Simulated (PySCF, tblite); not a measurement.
Parent: `[CH2:1]=[C:2]1[SiH2:3][O:4][Si@@:5]1([CH3:6])[Cl:7]`, C3H7ClOSi2.

Computed geometry: GFN2-xTB, gas phase. One conformer each, not checked by frequencies here.

```tsv
coordinate of the parent	value
C1=C2	1.321 Å
C2–Si3	1.905 Å
Si3–O4	1.667 Å
O4–Si5	1.666 Å
Si5–C6	1.889 Å
Si5–Cl7	2.010 Å
C2–Si5	1.905 Å
C1–C2–Si3	137.3°
C1–C2–Si5	136.7°
Si3–C2–Si5	86.0°
C2–Si3–O4	85.7°
Si3–O4–Si5	102.5°
O4–Si5–C6	111.8°
O4–Si5–Cl7	108.9°
C6–Si5–Cl7	111.2°
C2–Si5–O4	85.8°
C2–Si5–C6	120.2°
C2–Si5–Cl7	115.7°
```

Task: How does the shared frame change in `[CH2:1]=[C:2]1[SiH2:3][O:4][Si@@:5]1([CH3:6])[SiH2:7][Cl:8]` with O4–Si5–Si7–Cl8 -164°, C3H9ClOSi3? Atoms pair as C1 = C1, C2 = C2, Si3 = Si3, O4 = O4, Si5 = Si5, C6 = C6 (parent first).

Result: 
```tsv
parent	relative	value in the relative	change
C1=C2	C1=C2	1.321 Å	0.000
C2–Si3	C2–Si3	1.900 Å	-0.005
Si3–O4	Si3–O4	1.656 Å	-0.011
O4–Si5	O4–Si5	1.684 Å	+0.018
Si5–C6	Si5–C6	1.902 Å	+0.013
C2–Si5	C2–Si5	1.914 Å	+0.009
C1–C2–Si3	C1–C2–Si3	136.7°	-0.6
C1–C2–Si5	C1–C2–Si5	137.0°	+0.3
Si3–C2–Si5	Si3–C2–Si5	86.2°	+0.2
C2–Si3–O4	C2–Si3–O4	86.2°	+0.5
Si3–O4–Si5	Si3–O4–Si5	102.6°	+0.1
O4–Si5–C6	O4–Si5–C6	109.8°	-2.0
C2–Si5–O4	C2–Si5–O4	85.0°	-0.8
C2–Si5–C6	C2–Si5–C6	114.2°	-6.0
```

Of the parent's bonds, O4–Si5 changes most (+0.018 Å). Bonds of the relative outside the shared frame: Si5–Si7 2.297, Si7–Cl8 2.029 Å. Point group C1 → C1.

Task: How does the shared frame change in `[CH2:1]=[C:2]1[SiH2:3][O:4][Si@H:5]1[Cl:6]`, C2H5ClOSi2? Atoms pair as C1 = C1, C2 = C2, Si3 = Si3, O4 = O4, Si5 = Si5, Cl7 = Cl6 (parent first).

Result: 
```tsv
parent	relative	value in the relative	change
C1=C2	C1=C2	1.322 Å	+0.001
C2–Si3	C2–Si3	1.907 Å	+0.002
Si3–O4	Si3–O4	1.670 Å	+0.003
O4–Si5	O4–Si5	1.658 Å	-0.008
Si5–Cl7	Si5–Cl6	1.994 Å	-0.016
C2–Si5	C2–Si5	1.901 Å	-0.004
C1–C2–Si3	C1–C2–Si3	137.4°	+0.1
C1–C2–Si5	C1–C2–Si5	136.6°	-0.1
Si3–C2–Si5	Si3–C2–Si5	86.0°	0.0
C2–Si3–O4	C2–Si3–O4	85.5°	-0.2
Si3–O4–Si5	Si3–O4–Si5	102.5°	0.0
O4–Si5–Cl7	O4–Si5–Cl6	110.3°	+1.4
C2–Si5–O4	C2–Si5–O4	86.0°	+0.2
C2–Si5–Cl7	C2–Si5–Cl6	117.0°	+1.3
```

Of the parent's bonds, Si5–Cl7 changes most (-0.016 Å). Point group C1 → C1.

Task: How does the shared frame change in `[CH2:1]=[C:2]1[SiH2:3][O:4][Si@@:5]1([Cl:6])[CH2:7][CH3:8]` with O4–Si5–C7–C8 -177°, C4H9ClOSi2? Atoms pair as C1 = C1, C2 = C2, Si3 = Si3, O4 = O4, Si5 = Si5, C6 = C7, Cl7 = Cl6 (parent first).

Result: 
| parent | relative | value in the relative | change |
| --- | --- | --- | --- |
| C1=C2 | C1=C2 | 1.322 Å | +0.001 |
| C2–Si3 | C2–Si3 | 1.904 Å | -0.001 |
| Si3–O4 | Si3–O4 | 1.665 Å | -0.002 |
| O4–Si5 | O4–Si5 | 1.666 Å | 0.000 |
| Si5–C6 | Si5–C7 | 1.892 Å | +0.003 |
| Si5–Cl7 | Si5–Cl6 | 2.009 Å | -0.001 |
| C2–Si5 | C2–Si5 | 1.904 Å | -0.001 |
| C1–C2–Si3 | C1–C2–Si3 | 137.3° | 0.0 |
| C1–C2–Si5 | C1–C2–Si5 | 136.8° | +0.1 |
| Si3–C2–Si5 | Si3–C2–Si5 | 85.9° | -0.1 |
| C2–Si3–O4 | C2–Si3–O4 | 85.9° | +0.2 |
| Si3–O4–Si5 | Si3–O4–Si5 | 102.3° | -0.2 |
| O4–Si5–C6 | O4–Si5–C7 | 112.2° | +0.4 |
| O4–Si5–Cl7 | O4–Si5–Cl6 | 108.7° | -0.2 |
| C6–Si5–Cl7 | C7–Si5–Cl6 | 111.0° | -0.2 |
| C2–Si5–O4 | C2–Si5–O4 | 85.9° | +0.1 |
| C2–Si5–C6 | C2–Si5–C7 | 120.6° | +0.4 |
| C2–Si5–Cl7 | C2–Si5–Cl6 | 115.3° | -0.4 |

No shared bond changes by more than 0.004 Å. Bonds of the relative outside the shared frame: C7–C8 1.524 Å. Point group C1 → C1.

Task: How does the shared frame change in `[CH3:1]/[CH:2]=[C:3]1\[SiH2:4][O:5][Si@@:6]1([CH3:7])[Cl:8]`, C4H9ClOSi2? Atoms pair as C1 = C2, C2 = C3, Si3 = Si4, O4 = O5, Si5 = Si6, C6 = C7, Cl7 = Cl8 (parent first).

Result: 
| parent | relative | value in the relative | change |
| --- | --- | --- | --- |
| C1=C2 | C2=C3 | 1.325 Å | +0.004 |
| C2–Si3 | C3–Si4 | 1.901 Å | -0.004 |
| Si3–O4 | Si4–O5 | 1.668 Å | +0.001 |
| O4–Si5 | O5–Si6 | 1.665 Å | -0.001 |
| Si5–C6 | Si6–C7 | 1.889 Å | 0.000 |
| Si5–Cl7 | Si6–Cl8 | 2.012 Å | +0.002 |
| C2–Si5 | C3–Si6 | 1.899 Å | -0.006 |
| C1–C2–Si3 | C2–C3–Si4 | 136.5° | -0.8 |
| C1–C2–Si5 | C2–C3–Si6 | 137.5° | +0.8 |
| Si3–C2–Si5 | Si4–C3–Si6 | 86.1° | +0.1 |
| C2–Si3–O4 | C3–Si4–O5 | 85.8° | +0.1 |
| Si3–O4–Si5 | Si4–O5–Si6 | 102.2° | -0.3 |
| O4–Si5–C6 | O5–Si6–C7 | 111.5° | -0.3 |
| O4–Si5–Cl7 | O5–Si6–Cl8 | 108.9° | 0.0 |
| C6–Si5–Cl7 | C7–Si6–Cl8 | 110.9° | -0.3 |
| C2–Si5–O4 | C3–Si6–O5 | 86.0° | +0.2 |
| C2–Si5–C6 | C3–Si6–C7 | 120.7° | +0.5 |
| C2–Si5–Cl7 | C3–Si6–Cl8 | 115.6° | -0.1 |

Of the parent's bonds, C2–Si5 changes most (-0.006 Å). Bonds of the relative outside the shared frame: C1–C2 1.492 Å. Point group C1 → C1.
